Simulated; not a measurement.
Single points on C₂H₆CdO₂⁺, that is Cd(OMe)2 with one electron fewer.

```yaml
crystal:
  periodic: [false, false, false]
  atoms:
    - {symbol: Cd, position_ang: [0.005340, 0.000628, 0.000370]}
    - {symbol: O, position_ang: [0.002969, -0.171388, 1.968747]}
    - {symbol: C, position_ang: [0.089902, -1.399414, 2.637323]}
    - {symbol: H, position_ang: [-0.744831, -2.096325, 2.410298]}
    - {symbol: H, position_ang: [0.053830, -1.209563, 3.727568]}
    - {symbol: H, position_ang: [1.034522, -1.950911, 2.443410]}
    - {symbol: O, position_ang: [0.008020, 0.172617, -1.968079]}
    - {symbol: C, position_ang: [-0.091227, 1.399247, -2.637409]}
    - {symbol: H, position_ang: [-1.034233, 1.949326, -2.432021]}
    - {symbol: H, position_ang: [-0.069404, 1.207705, -3.727740]}
    - {symbol: H, position_ang: [0.745102, 2.098098, -2.422456]}
basis:
  gaussian: {orbitals: def2-TZVP, initial_orbitals: start.molden}
total_charge: 1
magnetization: {spin_polarized: true, initial_magnetization: 1}
hamiltonian: {xc: pbe0, dispersion: d4}
scf: {omitted_lower_state_checks: [starts]}
output: {orbitals: {seedname: orbitals}}
```

The file start.molden holds the orbitals of an earlier run on this structure, at another level or in another basis.

```sh
$ dft run in.yaml --threads 4 --pin off --events-out ev --progress --plain --max-ram 3916MiB
```

Output, abridged:

```
Functional definition: PBE0
1346 factors; their error is unknown
mean field evaluation 1: about -10813.4371 eV, gradient 1.0e2 eV
mean field evaluation 2: about -10816.4810 eV, gradient 2.9e0 eV
mean field evaluation 4: about -10816.5922 eV, gradient 3.4e-1 eV
mean field evaluation 8: about -10816.5925 eV, gradient 1.6e-5 eV
mean field -10816.59250722 eV, -397.5024428905 hartree, gradient 1.4e-5 eV, S^2 0.764253; 0 other end points of the search recorded, 0 dependent functions left out
reference -10816.59254397 eV, -397.5024442412 hartree; 27, 26 occupied and 173, 174 virtual orbitals, 1346 factors
Total energy: -10816.72481712 eV, -397.5073051896 hartree
Checks for a lower state left out: starts
```

Run time 7.5 s (4 threads of Arm Neoverse V1 on a shared host), peak host memory 0.62 GiB.

First input, but with `hamiltonian: {xc: r2scan, dispersion: d4}` (abridged; 8 s):

```
Functional definition: r2SCAN
mean field -10822.48718423 eV, -397.7190682750 hartree, gradient 9.5e-6 eV, S^2 0.758618
Total energy: -10822.52555579 eV, -397.7204784041 hartree
Checks for a lower state left out: starts
```

The first input with `gaussian: {orbitals: def2-SVP, initial_orbitals: start.molden}`, `correlation: {method: ccsd_t}`, `scf: {omitted_lower_state_checks: [starts, cluster_reference]}` and without the key `hamiltonian` (abridged; 98 s):

```
Functional definition: HF
mean field -10755.83595976 eV, -395.2696809537 hartree, gradient 2.5e-6 eV, S^2 0.760607
4 core orbitals not correlated: weight in the atoms' cores, before any rotation towards them, 1.000 or more for the frozen orbitals, at most 0.000 for the correlated occupied ones
second order -26.64407552 eV of doubles, -0.00000000 eV of singles
cycle   1  -26.66632276 eV  change   -2.2e-2 eV  update   1.6e-1
cycle   2  -27.31894584 eV  change   -6.5e-1 eV  update   5.8e-2
cycle   3  -27.57252882 eV  change   -2.5e-1 eV  update   5.0e-2
cycle   4  -27.64456748 eV  change   -7.2e-2 eV  update   2.5e-2
cycle   5  -27.63384505 eV  change    1.1e-2 eV  update   1.9e-2
cycle   6  -27.63217521 eV  change    1.7e-3 eV  update   1.2e-2
cycle   7  -27.64044538 eV  change   -8.3e-3 eV  update   1.1e-2
cycle   8  -27.64535493 eV  change   -4.9e-3 eV  update   8.9e-3
cycle   9  -27.64891865 eV  change   -3.6e-3 eV  update   6.7e-3
cycle  10  -27.65479222 eV  change   -5.9e-3 eV  update   4.2e-3
cycle  11  -27.65385239 eV  change    9.4e-4 eV  update   2.1e-3
cycle  12  -27.65384085 eV  change    1.2e-5 eV  update   7.9e-4
cycle  13  -27.65438364 eV  change   -5.4e-4 eV  update   3.0e-4
cycle  14  -27.65448926 eV  change   -1.1e-4 eV  update   1.5e-4
cycle  15  -27.65470187 eV  change   -2.1e-4 eV  update   8.8e-5
cycle  16  -27.65473566 eV  change   -3.4e-5 eV  update   3.6e-5
perturbative correction -0.75118767 eV, -0.0276056377 hartree
Total energy: -10784.24188310 eV, -396.3135793821 hartree
Checks for a lower state left out: starts, cluster_reference
```

First input, but with `hamiltonian: {xc: pbe, dispersion: d4}` (abridged; 3.3 s):

```
Functional definition: PBE
mean field -10817.25604706 eV, -397.5268275299 hartree, gradient 1.3e-5 eV, S^2 0.753921
Total energy: -10817.41310184 eV, -397.5325991865 hartree
Checks for a lower state left out: starts
```

Geometry: B3LYP-D4/def2-SVP, that of the neutral singlet.

In the def2 sets Cd takes a core potential; there is no spin–orbit coupling. Correlated methods freeze 4 core orbitals; core or outer-core shells of Cd are correlated, in sets that lack core-valence functions.
